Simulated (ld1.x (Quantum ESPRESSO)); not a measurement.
# Pseudopotential generation for Np (Z = 93): PAW, revPBE, fully relativistic.

The input file (ld1.x (Quantum ESPRESSO) 7.5):

```
&input
   title='Np', zed=93., rel=2, dft='REVPBE', iswitch=3,
   config='[Rn] 5f4 6d1 7s1 7p0', rel_dist='average',
   nld=7, rlderiv=2.70, eminld=-10.0, emaxld=5.0, deld=0.04
 /
 &inputp
   pseudotype=3, lpaw=.true., tm=.true., lloc=-1, rcloc=2.05,
   nlcc=.true., new_core_ps=.true., rcore=0.60,
   which_augfun='PSQ', rmatch_augfun_nc=.true.,
   file_pseudopw='Np.UPF', file_wfcaegen='ae.wfc', file_wfcncgen='nc.wfc', file_beta='beta', file_chi='chi', file_wfcusgen='us.wfc'
 /
8
6S  1  0   2.00   0.00  1.85  2.15  0.0
7S  2  0   1.00   0.00  1.85  2.15  0.0
6P  2  1   6.00   0.00  2.25  2.50  0.0
7P  3  1   0.00   0.00  2.25  2.50  0.0
5D  3  2  10.00   0.00  1.10  1.20  0.0
6D  4  2   1.00   0.00  1.10  1.20  0.0
5F  4  3   4.00   0.00  1.60  1.80  0.0
5F  4  3   0.00   1.50  1.60  1.80  0.0
 &test
   configts(1)='5d10 5f4 6s2 6p6 6d1 7s1 7p0'
 /
```

Command:

```bash
ld1.x < Np.in > Np.out
```

The program printed (shortened: banner, matrices, multipoles, cross overlaps and the repeated all-electron block are left out):

```
Program LD1 v.7.5
     --------------------------- All-electron run ----------------------------

     Np
     dirac relativistic calculation

     atomic number is 93.00
     dft =REVPBE   lsd =0 sic =0 latt =0  beta=0.20 tr2=1.0E-14
     Exchange-correlation= REVPBE
                           (   1   4   4   4   0   0   0)
     mesh =1293 r(mesh) = 101.23054 a.u. xmin = -7.00 dx = 0.01250
     1 Ry =  13.60569312 eV, c = 137.03599908

     n l j   nl                  e(Ry)          e(Ha)          e(eV)
     Spin orbit split results
     1 0 0.5 1S 1( 2.00)     -8742.5008     -4371.2504   -118947.7834
     2 0 0.5 2S 1( 2.00)     -1639.7974      -819.8987    -22310.5796
     2 1 0.5 2P 1( 2.00)     -1581.1749      -790.5875    -21512.9805
     2 1 1.5 2P 1( 4.00)     -1284.0952      -642.0476    -17471.0057
     3 0 0.5 3S 1( 2.00)      -415.7746      -207.8873     -5656.9017
     3 1 0.5 3P 1( 2.00)      -389.2512      -194.6256     -5296.0323
     3 1 1.5 3P 1( 4.00)      -320.5977      -160.2988     -4361.9534
     4 0 0.5 4S 1( 2.00)      -107.0276       -53.5138     -1456.1841
     4 1 0.5 4P 1( 2.00)       -95.0608       -47.5304     -1293.3678
     4 1 1.5 4P 1( 4.00)       -77.0651       -38.5325     -1048.5237
     3 2 1.5 3D 1( 4.00)      -279.0207      -139.5104     -3796.2706
     3 2 2.5 3D 1( 6.00)      -265.1859      -132.5930     -3608.0385
     5 0 0.5 5S 1( 2.00)       -24.2902       -12.1451      -330.4850
     5 1 0.5 5P 1( 2.00)       -19.6159        -9.8079      -266.8874
     5 1 1.5 5P 1( 4.00)       -15.3041        -7.6521      -208.2231
     4 2 1.5 4D 1( 4.00)       -58.1350       -29.0675      -790.9671
     4 2 2.5 4D 1( 6.00)       -54.8387       -27.4194      -746.1187
     6 0 0.5 6S 1( 2.00)        -4.1009        -2.0504       -55.7952
     5 2 1.5 5D 1( 4.00)        -8.4841        -4.2421      -115.4326
     5 2 2.5 5D 1( 6.00)        -7.8427        -3.9213      -106.7049
     4 3 2.5 4F 1( 6.00)       -29.9519       -14.9760      -407.5166
     4 3 3.5 4F 1( 8.00)       -29.0848       -14.5424      -395.7193
     6 1 0.5 6P 1( 2.00)        -2.7448        -1.3724       -37.3443
     6 1 1.5 6P 1( 4.00)        -2.0400        -1.0200       -27.7553
     5 3 2.5 5F 1( 1.71)        -0.7919        -0.3960       -10.7748
     5 3 3.5 5F 1( 2.29)        -0.7207        -0.3603        -9.8053
     6 2 1.5 6D 1( 0.40)        -0.6023        -0.3011        -8.1942
     6 2 2.5 6D 1( 0.60)        -0.5566        -0.2783        -7.5727
     7 0 0.5 7S 1( 1.00)        -0.6863        -0.3431        -9.3373
     7 1 0.5 7P 1( 0.00)        -0.4436        -0.2218        -6.0355
     7 1 1.5 7P 1( 0.00)        -0.3746        -0.1873        -5.0967
     Averaged results
     1 0     1S 1( 2.00)     -8742.5008     -4371.2504   -118947.7834
     2 0     2S 1( 2.00)     -1639.7974      -819.8987    -22310.5796
     2 1     2P 1( 6.00)     -1383.1218      -691.5609    -18818.3307
     3 0     3S 1( 2.00)      -415.7746      -207.8873     -5656.9017
     3 1     3P 1( 6.00)      -343.4822      -171.7411     -4673.3131
     4 0     4S 1( 2.00)      -107.0276       -53.5138     -1456.1841
     4 1     4P 1( 6.00)       -83.0636       -41.5318     -1130.1384
     3 2     3D 1(10.00)      -270.7199      -135.3599     -3683.3313
     5 0     5S 1( 2.00)       -24.2902       -12.1451      -330.4850
     5 1     5P 1( 6.00)       -16.7414        -8.3707      -227.7779
     4 2     4D 1(10.00)       -56.1572       -28.0786      -764.0581
     6 0     6S 1( 2.00)        -4.1009        -2.0504       -55.7952
     5 2     5D 1(10.00)        -8.0993        -4.0496      -110.1960
     4 3     4F 1(14.00)       -29.4564       -14.7282      -400.7753
     6 1     6P 1( 6.00)        -2.2749        -1.1375       -30.9516
     5 3     5F 1( 4.00)        -0.7512        -0.3756       -10.2208
     6 2     6D 1( 1.00)        -0.5749        -0.2874        -7.8213
     7 0     7S 1( 1.00)        -0.6863        -0.3431        -9.3373
     7 1     7P 1( 0.00)        -0.3976        -0.1988        -5.4097

     final scf error:  6.9E-15 reached in  31 iterations

     Etot =  -57759.433065 Ry,  -28879.716533 Ha, -785857.121241 eV

     Ekin =   71330.518735 Ry,   35665.259368 Ha,  970501.148214 eV
     Encl = -149567.138592 Ry,  -74783.569296 Ha,-2034964.588967 eV
     Eh   =   21454.756144 Ry,   10727.378072 Ha,  291906.828119 eV
     Exc  =    -977.569352 Ry,    -488.784676 Ha,  -13300.508608 eV

     normalization and overlap integrals

     s(1S/1S) =  1.000000  <r> =   0.0134  <r2> =    0.0003  r(max) =   0.0080
     s(2S/2S) =  1.000000  <r> =   0.0555  <r2> =    0.0037  r(max) =   0.0476
     s(2P/2P) =  1.000000  <r> =   0.0449  <r2> =    0.0026  r(max) =   0.0344
     s(2P/2P) =  1.000000  <r> =   0.0553  <r2> =    0.0037  r(max) =   0.0431
     s(3S/3S) =  1.000000  <r> =   0.1447  <r2> =    0.0241  r(max) =   0.1343
     s(3P/3P) =  1.000000  <r> =   0.1359  <r2> =    0.0217  r(max) =   0.1246
     s(3P/3P) =  1.000000  <r> =   0.1546  <r2> =    0.0278  r(max) =   0.1430
     s(4S/4S) =  1.000000  <r> =   0.3143  <r2> =    0.1117  r(max) =   0.2989
     s(4P/4P) =  1.000000  <r> =   0.3126  <r2> =    0.1113  r(max) =   0.2952
     s(4P/4P) =  1.000000  <r> =   0.3493  <r2> =    0.1386  r(max) =   0.3304
     s(3D/3D) =  1.000000  <r> =   0.1332  <r2> =    0.0208  r(max) =   0.1100
     s(3D/3D) =  1.000000  <r> =   0.1387  <r2> =    0.0224  r(max) =   0.1142
     s(5S/5S) =  1.000000  <r> =   0.6534  <r2> =    0.4773  r(max) =   0.6249
     s(5P/5P) =  1.000000  <r> =   0.6791  <r2> =    0.5179  r(max) =   0.6408
     s(5P/5P) =  1.000000  <r> =   0.7581  <r2> =    0.6450  r(max) =   0.7081
     s(4D/4D) =  1.000000  <r> =   0.3456  <r2> =    0.1377  r(max) =   0.3182
     s(4D/4D) =  1.000000  <r> =   0.3566  <r2> =    0.1463  r(max) =   0.3262
     s(6S/6S) =  1.000000  <r> =   1.4396  <r2> =    2.3150  r(max) =   1.3230
     s(5D/5D) =  1.000000  <r> =   0.8465  <r2> =    0.8139  r(max) =   0.7633
     s(5D/5D) =  1.000000  <r> =   0.8744  <r2> =    0.8685  r(max) =   0.7925
     s(4F/4F) =  1.000000  <r> =   0.3448  <r2> =    0.1392  r(max) =   0.2773
     s(4F/4F) =  1.000000  <r> =   0.3502  <r2> =    0.1434  r(max) =   0.2843
     s(6P/6P) =  1.000000  <r> =   1.6087  <r2> =    2.9085  r(max) =   1.4440
     s(6P/6P) =  1.000000  <r> =   1.8472  <r2> =    3.8403  r(max) =   1.6362
     s(5F/5F) =  1.000000  <r> =   1.3792  <r2> =    2.3587  r(max) =   1.0049
     s(5F/5F) =  1.000000  <r> =   1.4234  <r2> =    2.5272  r(max) =   1.0304
     s(6D/6D) =  1.000000  <r> =   2.8315  <r2> =    9.3594  r(max) =   2.2365
     s(6D/6D) =  1.000000  <r> =   2.9819  <r2> =   10.3893  r(max) =   2.3511
     s(7S/7S) =  1.000000  <r> =   3.7151  <r2> =   15.4736  r(max) =   3.2950
     s(7P/7P) =  1.000000  <r> =   4.6021  <r2> =   23.8350  r(max) =   3.9745
     s(7P/7P) =  1.000000  <r> =   5.2362  <r2> =   30.7395  r(max) =   4.5604

     ------------------------ End of All-electron run ------------------------

     --------------------- Generating PAW atomic setup --------------------

      Generating local potential from pseudized AE potential:
      Matching radius rcloc =   2.0500

      Local pseudo, rcloc= 2.049 Estimated cut-off energy=     5.85 Ry

      Computing core charge for nlcc:

       r > 0.60 : true rho core
      Core charge pseudized with two Bessel functions
      Integrated core pseudo-charge :  28.98

     Fully relativistic calculation: |psi|^2

     Wfc 6S LC norm =  0.99969373 SC norm =  0.00030612 missing  0.00000015
     Speed at rcutus      0.548 a.u.,  v/c =  0.003999,  (v/c)^2 = -0.00001599

     Wfc 7S LC norm =  0.99995461 SC norm =  0.00004287 missing  0.00000251
     Speed at rcutus      0.456 a.u.,  v/c =  0.003330,  (v/c)^2 =  0.00001109

     Wfc 6P LC norm =  0.99975616 SC norm =  0.00024365 missing  0.00000018
     Speed at rcutus      0.349 a.u.,  v/c =  0.002544,  (v/c)^2 = -0.00000647

     Wfc 6P LC norm =  0.99981512 SC norm =  0.00018350 missing  0.00000138
     Speed at rcutus      0.126 a.u.,  v/c =  0.000922,  (v/c)^2 = -0.00000085

     Wfc 7P LC norm =  0.99997137 SC norm =  0.00002775 missing  0.00000088
     Speed at rcutus      0.339 a.u.,  v/c =  0.002476,  (v/c)^2 =  0.00000613

     Wfc 7P LC norm =  0.99997760 SC norm =  0.00001962 missing  0.00000278
     Speed at rcutus      0.146 a.u.,  v/c =  0.001067,  (v/c)^2 =  0.00000114

     Wfc 5D LC norm =  0.99922879 SC norm =  0.00077121 missing  0.00000000
     Speed at rcutus      0.918 a.u.,  v/c =  0.006696,  (v/c)^2 =  0.00004484

     Wfc 5D LC norm =  0.99927103 SC norm =  0.00072897 missing  0.00000000
     Speed at rcutus      1.145 a.u.,  v/c =  0.008353,  (v/c)^2 =  0.00006977

     Wfc 6D LC norm =  0.99992361 SC norm =  0.00007626 missing  0.00000013
     Speed at rcutus      0.638 a.u.,  v/c =  0.004658,  (v/c)^2 =  0.00002170

     Wfc 6D LC norm =  0.99993155 SC norm =  0.00006172 missing  0.00000673
     Speed at rcutus      0.483 a.u.,  v/c =  0.003528,  (v/c)^2 =  0.00001245

     Wfc 5F LC norm =  0.99967157 SC norm =  0.00032843 missing  0.00000000
     Speed at rcutus      1.054 a.u.,  v/c =  0.007689,  (v/c)^2 =  0.00005913

     Wfc 5F LC norm =  0.99968775 SC norm =  0.00031096 missing  0.00000129
     Speed at rcutus      1.087 a.u.,  v/c =  0.007934,  (v/c)^2 =  0.00006294
      Wfc-us  6S rcutus= 2.154  Estimated cut-off energy=    11.82 Ry
      Wfc-us  7S rcutus= 2.154  Estimated cut-off energy=    23.31 Ry
      Wfc-us  6P rcutus= 2.503  Estimated cut-off energy=    13.77 Ry
      Wfc-us  6P rcutus= 2.503  Estimated cut-off energy=    13.35 Ry
      Wfc-us  7P rcutus= 2.503  Estimated cut-off energy=    25.37 Ry
      Wfc-us  7P rcutus= 2.503  Estimated cut-off energy=    23.06 Ry
      Wfc-us  5D rcutus= 1.212  Estimated cut-off energy=    82.52 Ry
      Wfc-us  5D rcutus= 1.212  Estimated cut-off energy=    82.06 Ry
      Wfc-us  6D rcutus= 1.212  Estimated cut-off energy=   140.03 Ry
      Wfc-us  6D rcutus= 1.212  Estimated cut-off energy=   136.68 Ry
      Wfc-us  5F rcutus= 1.808  Estimated cut-off energy=    48.56 Ry
      Wfc-us  5F rcutus= 1.808  Estimated cut-off energy=    48.45 Ry
      Wfc-us  5F rcutus= 1.808  Estimated cut-off energy=    80.43 Ry
      Wfc-us  5F rcutus= 1.808  Estimated cut-off energy=    79.46 Ry

     Required augmentation: PSQ   radius:    2.500000
      Problem with multipole  6  1: 14  3 l3=  2     -0.0000160
      Problem with multipole  6  1: 14  3 l3=  4     -0.0000407
      Problem with multipole 11  3: 11  3 l3=  6     -0.0000110

     Q pseudized with Bessel functions
     Expected ecutrho=     503.9321 due to l1=  2   l2=  3

     Estimated PAW energy =-1405.881904 Ryd

     ------------------- End of pseudopotential generation -------------------

     Computing logarithmic derivative in   2.71467
     Computing logarithmic derivative in   2.71467
     Computing the partial wave expansion
     R is outside the sphere for l=    0 j= 0.50
     R is outside the sphere for l=    0 j= 0.50
     R is outside the sphere for l=    1 j= 0.50
     R is outside the sphere for l=    1 j= 0.50
     R is outside the sphere for l=    1 j= 1.50
     R is outside the sphere for l=    1 j= 1.50
     R is outside the sphere for l=    2 j= 1.50
     R is outside the sphere for l=    2 j= 1.50
     R is outside the sphere for l=    2 j= 2.50
     R is outside the sphere for l=    2 j= 2.50
     R is outside the sphere for l=    3 j= 2.50
     R is outside the sphere for l=    3 j= 2.50
     R is outside the sphere for l=    3 j= 3.50
     R is outside the sphere for l=    3 j= 3.50

     ---------------------- Testing the pseudopotential ----------------------

     Np
     dirac relativistic calculation

     atomic number is 93.00   valence charge is 25.00
     dft = SLA  PW   REVX PBC   lsd =0 sic =0 latt =0  beta=0.20 tr2=1.0E-14
     mesh =1293 r(mesh) = 101.23054 xmin = -7.00 dx = 0.01250

     n l  j  nl             e AE (Ry)       e PS (Ry)    De AE-PS (Ry)
     3 2 1.5 5D   1( 4.00)       -8.48414       -8.48414        0.00000
     3 2 2.5 5D   1( 6.00)       -7.84266       -7.84267        0.00000
     4 3 2.5 5F   1( 1.71)       -0.79193       -0.79193        0.00000
     4 3 3.5 5F   1( 2.29)       -0.72067       -0.72068        0.00001
     1 0 0.5 6S   1( 2.00)       -4.10087       -4.10087        0.00000
     2 1 0.5 6P   1( 2.00)       -2.74475       -2.74476        0.00000
     2 1 1.5 6P   1( 4.00)       -2.03998       -2.03998        0.00000
     4 2 1.5 6D   1( 0.40)       -0.60226       -0.60225       -0.00001
     4 2 2.5 6D   1( 0.60)       -0.55658       -0.55659        0.00000
     2 0 0.5 7S   1( 1.00)       -0.68628       -0.68628       -0.00000
     3 1 0.5 7P   1( 0.00)       -0.44360       -0.44360       -0.00000
     3 1 1.5 7P   1( 0.00)       -0.37460       -0.37460       -0.00000

     eps = 2.6E-15  iter =  7

     Etot =  -57759.433065 Ry,  -28879.716533 Ha, -785857.121241 eV
     Etotps = -1405.881896 Ry,    -702.940948 Ha,  -19127.997649 eV

     Ekin =     836.115792 Ry,     418.057896 Ha,   11375.934884 eV
     Encl =   -1649.237550 Ry,    -824.618775 Ha,  -22439.019990 eV
     Ehrt =     384.809226 Ry,     192.404613 Ha,    5235.596242 eV
     Ecxc =    -977.569365 Ry,    -488.784682 Ha,  -13300.508785 eV
     (Ecc =    -127.084327 Ry,     -63.542164 Ha,   -1729.070358 eV)

     ---------------------- End of pseudopotential test ----------------------
```

Generation and configuration tests took about 10 s on one core of a shared server CPU.
